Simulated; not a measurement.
Neutral moscovium, 115 electrons, occupied as [Rn] 5f14 6d10 7s2 7p3 (a chosen configuration; the ground configuration is not known). Calculated with a radial shooting solver on a logarithmic mesh with Libxc functionals: scalar-relativistic Kohn-Sham, SOGGA, spin-unpolarised, spherical densities, finite nucleus; Fermi nuclear charge, rms radius 6.1 fm (estimated from 0.836 A^(1/3) + 0.57 fm).

Unscreened Slater integrals over Kohn-Sham orbitals (hartree).

integral,value
"F0(7p,7p)",0.27696
"F2(7p,7p)",0.14753
"F0(7p,7s)",0.32739
"G1(7p,7s)",0.14977
"F0(7p,6d)",0.34491
"F2(7p,6d)",0.11084
"G1(7p,6d)",0.047060
"G3(7p,6d)",0.037579
"F0(7p,6p)",0.35489
"F2(7p,6p)",0.078076
"G0(7p,6p)",0.011076
"G2(7p,6p)",0.015483
"F0(7s,7s)",0.43880
"F0(7s,6d)",0.49681
"G2(7s,6d)",0.16647
"F0(7s,6p)",0.52981
"G1(7s,6p)",0.064891
"F0(6d,6d)",0.61418
"F2(6d,6d)",0.32880
"F4(6d,6d)",0.22201
"F0(6d,6p)",0.69560
"F2(6d,6p)",0.34845
"G1(6d,6p)",0.39565
"G3(6d,6p)",0.25074
"F0(6p,6p)",0.83438
"F2(6p,6p)",0.45787

Derived for the open shells (J is the average intra-shell exchange parameter used in DFT+U). 7p: J = F2/5 = 0.02951 hartree.

Timing: the run behind this took 0.26 s (wall time) on one thread (processor not recorded).
